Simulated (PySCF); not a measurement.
In(H)2(Me)(NH3) (CH8InN), SMILES N.[CH3][InH2] (of its parts, which are bonded in the computed structure), neutral, multiplicity 1.

The structure is a stationary point at PBE0-D3(BJ)/def2-SVP. The structure was generated by enumeration; whether it is a known compound was not checked. The def2 effective core potentials stand for the cores of In; spin–orbit coupling is left out.

Level of theory: TDA-PBE/def2-SVPD in PySCF.

Vertical excitations. Isolated molecule, no solvent.

```json
[
 {"state": "S1", "energy (eV)": "4.53", "λ (nm)": "273", "f": "0.001", "main pairs": "HOMO→LUMO 100 %"},
 {"state": "S2", "energy (eV)": "4.77", "λ (nm)": "260", "f": "0.006", "main pairs": "HOMO−1→LUMO 100 %"},
 {"state": "S3", "energy (eV)": "5.73", "λ (nm)": "216", "f": "0.033", "main pairs": "HOMO→LUMO+1 92 %"},
 {"state": "S4", "energy (eV)": "5.90", "λ (nm)": "210", "f": "0.006", "main pairs": "HOMO−1→LUMO+1 95 %"},
 {"state": "S5", "energy (eV)": "6.32", "λ (nm)": "196", "f": "0.026", "main pairs": "HOMO→LUMO+3 97 %"},
 {"state": "S6", "energy (eV)": "6.48", "λ (nm)": "191", "f": "0.180", "main pairs": "HOMO→LUMO+2 75 %"},
 {"state": "S7", "energy (eV)": "6.49", "λ (nm)": "191", "f": "0.023", "main pairs": "HOMO→LUMO+4 85 %"},
 {"state": "S8", "energy (eV)": "6.51", "λ (nm)": "190", "f": "0.023", "main pairs": "HOMO−1→LUMO+3 53 %, HOMO−1→LUMO+2 34 %, HOMO→LUMO+4 12 %"},
 {"state": "S9", "energy (eV)": "6.67", "λ (nm)": "186", "f": "0.119", "main pairs": "HOMO−2→LUMO 75 %, HOMO−1→LUMO+4 18 %"},
 {"state": "S10", "energy (eV)": "6.76", "λ (nm)": "183", "f": "0.068", "main pairs": "HOMO−1→LUMO+4 77 %, HOMO−2→LUMO 18 %"},
 {"state": "T1", "energy (eV)": "4.45", "λ (nm)": "279", "f": "0", "main pairs": "HOMO→LUMO 100 %"},
 {"state": "T2", "energy (eV)": "4.65", "λ (nm)": "267", "f": "0", "main pairs": "HOMO−1→LUMO 99 %"},
 {"state": "T3", "energy (eV)": "5.37", "λ (nm)": "231", "f": "0", "main pairs": "HOMO→LUMO+1 95 %"},
 {"state": "T4", "energy (eV)": "5.58", "λ (nm)": "222", "f": "0", "main pairs": "HOMO−1→LUMO+1 90 %"}
]
```
Triplets are in the Tamm–Dancoff approximation.
